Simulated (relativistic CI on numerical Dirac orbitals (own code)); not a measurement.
Radial Dirac CI calculation of Rb2+.

Command:

```sh
python run_levels.py task.json out
```

Input:

```
atom Rb  Z=37  charge=2  electrons=35
nucleus A=85  rms_radius_fm=5.4647
hamiltonian dirac-coulomb  breit=on  qed=on  c_scale=1
orbitals kli  potential=per-configuration
slater_scale 1
correlation none
mixing on
grid step=0.04 r_max=49.7
scf mixing=0.4 start=green max_iterations=150 tolerance=2e-08 node_fill=0.05
configurations
  [Ar] 3d10 4s2 4p5
  [Ar] 3d10 4s 4p6
  [Ar] 3d10 4s2 4p4 4d
end
```

Output:

```
SCF 1: [Ar] 3d10 4s2 4p5
 iter      energy (Ha)   residual   last orbital (Ha)
    1     -2965.693948   2.12e+00     -2.40699
    2     -2977.279336   6.82e-01     -1.68092
    3     -2978.623149   9.45e-02     -1.41513
    4     -2978.648568   5.99e-02     -1.45621
    5     -2978.655521   4.83e-03     -1.43809
    6     -2978.655783   3.10e-04     -1.44230
    7     -2978.655823   4.27e-04     -1.44228
    8     -2978.655806   7.93e-05     -1.44205
    9     -2978.655810   5.33e-06     -1.44208
   10     -2978.655810   7.28e-07     -1.44208
   11     -2978.655810   1.48e-09     -1.44208
SCF 2: [Ar] 3d10 4s 4p6
 iter      energy (Ha)   residual   last orbital (Ha)
    1     -2964.950235   2.12e+00     -2.40699
    2     -2976.551556   6.74e-01     -1.66994
    3     -2977.874886   9.49e-02     -1.40428
    4     -2977.898807   6.07e-02     -1.44772
    5     -2977.905956   2.38e-03     -1.42929
    6     -2977.906030   9.13e-04     -1.43146
    7     -2977.906078   7.91e-05     -1.43164
    8     -2977.906077   4.46e-05     -1.43154
    9     -2977.906079   4.14e-06     -1.43156
   10     -2977.906079   9.61e-07     -1.43156
   11     -2977.906079   1.24e-09     -1.43156
SCF 3: [Ar] 3d10 4s2 4p4 4d
 iter      energy (Ha)   residual   last orbital (Ha)
    1     -2965.084932   2.11e+00     -1.21516
    2     -2976.553605   6.64e-01     -0.75880
    3     -2977.833695   8.84e-02     -0.63605
    4     -2977.856585   6.14e-02     -0.65702
    5     -2977.863126   4.37e-03     -0.64892
    6     -2977.862992   1.32e-03     -0.64819
    7     -2977.863026   5.65e-04     -0.64837
    8     -2977.863052   6.33e-05     -0.64852
    9     -2977.863050   2.04e-06     -0.64850
   10     -2977.863050   7.36e-07     -0.64850
   11     -2977.863050   4.93e-09     -0.64850
orbital energies (Ha): 3s -11.9925  3p1/2 -9.5232  3p3/2 -9.1886  3d3/2 -4.8694  3d5/2 -4.8127  4s -2.0589  4p1/2 -1.4768  4p3/2 -1.4421
configuration averages (Ha): Dirac-Coulomb, Breit, QED
  4s2 4p5                      -2978.655810    1.566133    1.050035
  4s 4p6                       -2977.906079    1.566132    1.048929
  4s2 4p4 4d                   -2977.863050    1.565285    1.050091
levels: no., configuration, term, J, E (cm-1), weight
   1 4s2 4p5                2P*  3/2              0.0  1.00
   2 4s2 4p5                2P*  1/2           7435.7  1.00
   3 4s 4p6                 2S   1/2         125265.0  0.61
   4 4s2 4p4 4d             4D   7/2         148882.0  0.96
   5 4s2 4p4 4d             4D   5/2         149152.5  0.94
   6 4s2 4p4 4d             4D   3/2         149908.8  0.94
   7 4s2 4p4 4d             4D   1/2         150757.3  0.95
   8 4s2 4p4 4d             4F   9/2         158280.7  0.96
   9 4s2 4p4 4d             4F   7/2         161163.7  0.89
  10 4s2 4p4 4d             4F   5/2         163287.9  0.96
  11 4s2 4p4 4d             2P   1/2         163543.0  0.85
  12 4s2 4p4 4d             4F   3/2         164296.9  0.97
  13 4s2 4p4 4d             4P   1/2         165736.1  0.89
  14 4s2 4p4 4d             4P   3/2         166135.9  0.73
lowest total energy -2976.050935 Ha
end: converged
```

Against the reference input this run has: nuclear radius 5.4647 fm, grid step 0.04. The reference run ends at -2976.068772 Ha with Breit and QED terms. With a changed speed of light or nuclear radius the levels are not those of the real ion, and the QED model is not rescaled.

With so few configurations and no correlation, terms lie too far apart (by 10 to 50 % or more near neutrality), their order can be wrong, and levels of other configurations are missing.

Run time about 0.1 s of CPU on one thread of Neoverse-N1 (shared host).
